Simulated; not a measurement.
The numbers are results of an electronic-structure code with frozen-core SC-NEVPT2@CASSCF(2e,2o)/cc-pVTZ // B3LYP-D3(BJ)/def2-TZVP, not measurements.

Input:
```yaml
crystal:
  periodic: [false, false, false]
  atoms:
    - { symbol: N, position_ang: [-0.97692, 0.011912, 0.01279] }
    - { symbol: Ge, position_ang: [0.349826, -0.762161, 1.030843] }
    - { symbol: O, position_ang: [1.798644, -0.145563, 0.143988] }
    - { symbol: H, position_ang: [-1.952541, -0.121306, 0.233395] }
    - { symbol: H, position_ang: [-0.854123, 0.601157, -0.798869] }
    - { symbol: H, position_ang: [1.635113, 0.415961, -0.622146] }
basis:
  gaussian: { orbitals: cc-pVTZ }
correlation:
  method: sc_nevpt2
  active_space: { window: { electrons: 2, orbitals: 2 } }
```

Output:

```
WARN dft: RAYON_NUM_THREADS=2 ignored (pool sized by the plan → 2); use --threads N
Functional definition: HF
882 factors; integrals over basis functions are off by at most 1.3e-3 eV
mean field evaluation 1: about -60038.8370 eV, gradient 4.9e1 eV
mean field evaluation 2: about -60038.9105 eV, gradient 4.9e1 eV
mean field evaluation 4: about -60043.4621 eV, gradient 3.0e0 eV
mean field evaluation 8: about -60043.5111 eV, gradient 3.5e-1 eV
mean field -60043.51168567 eV, -2206.5583554943 hartree, gradient 2.8e-6 eV, S^2 0.000000; 0 other end points of the search recorded, 0 dependent functions left out
reference -60043.51168567 eV, -2206.5583554943 hartree; 25, 25 occupied and 120, 120 virtual orbitals, 882 factors
state -60044.07486732 eV, -2206.5790520382 hartree
state -60044.07486732 eV, -2206.5790520382 hartree; corrected -60060.74820089 eV, -2207.1917857453 hartree
state -60043.94801752 eV, -2206.5743903942 hartree
state -60043.94801752 eV, -2206.5743903942 hartree; corrected -60060.70658917 eV, -2207.1902565429 hartree
state -60044.07486732 eV, -2206.5790520382 hartree; corrected -60060.74820089 eV, -2207.1917857453 hartree
2 active orbitals were swapped for others, from the solution at -60043.94777793 eV, -2206.5743815894 hartree to that at -60044.07486122 eV, -2206.5790518141 hartree; typed "places" are swapped only where nearly empty or full, and so, without "given_window_search", are "orbital_numbers", "shells" and a window whose orbitals a file names under [Active]
Total energy: -60060.74820089 eV, -2207.1917857453 hartree
```
